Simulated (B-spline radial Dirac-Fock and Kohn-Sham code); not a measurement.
## Two-hole binding energies of No⁵⁺

System: nobelium as No⁵⁺ in the configuration [Rn] 5f11.

Level of theory: Dirac-Fock ΔSCF + Breit + QED; a radial B-spline solver. U is the two-hole binding energy less the two single-hole energies, the effective repulsion of the holes after relaxation. Each two-hole energy is an average over J within one jj subconfiguration.

| holes | E(a) (eV) | E(b) (eV) | E(ab) (eV) | U (eV) |
| --- | --- | --- | --- | --- |
| 1s⁻¹ 2p1/2⁻¹ | 149278.8 | 28335.9 | 178407.7 | 793.0 |
| 1s⁻¹ 2p3/2⁻¹ | 149278.8 | 21930.5 | 171724.7 | 515.5 |
| 1s⁻¹ 3d3/2⁻¹ | 149278.8 | 5111.5 | ? | ? |
| 2s⁻¹ 2p3/2⁻¹ | 29311.0 | 21930.5 | 51565.6 | 324.2 |
| 2s⁻¹ 3p1/2⁻¹ | 29311.0 | 7319.7 | 36803.9 | 173.2 |
| 2s⁻¹ 3p3/2⁻¹ | 29311.0 | 5793.0 | 35247.6 | 143.7 |
| 2s⁻¹ 3d3/2⁻¹ | 29311.0 | 5111.5 | 34586.2 | 163.8 |
| 2s⁻¹ 3d5/2⁻¹ | 29311.0 | 4825.9 | 34289.6 | 152.7 |
| 2p3/2⁻¹ 3p1/2⁻¹ | 21930.5 | 7319.7 | 29420.8 | 170.6 |
| 2p3/2⁻¹ 3d3/2⁻¹ | 21930.5 | 5111.5 | 27206.6 | 164.7 |
| 2p3/2⁻¹ 3d5/2⁻¹ | 21930.5 | 4825.9 | 26906.2 | 149.8 |
| 3p3/2⁻² | 5793.0 | 5793.0 | 11686.3 | 100.3 |
| 3d3/2⁻¹ 3d5/2⁻¹ | 5111.5 | 4825.9 | 10057.4 | 120.0 |
| 5p1/2⁻² | 485.1 | 485.1 | 999.1 | 28.9 |

Task: Give the missing two-hole energy and U.

Result: E(ab) = 154559.3 eV and U = 169.0 eV.

Run: 96 s of CPU time on 1 thread of Neoverse-N1 (shared host), peak memory 0.64 GiB.

Values without a named source are computed, but for edge energies of neutral atoms, which are taken from tables.
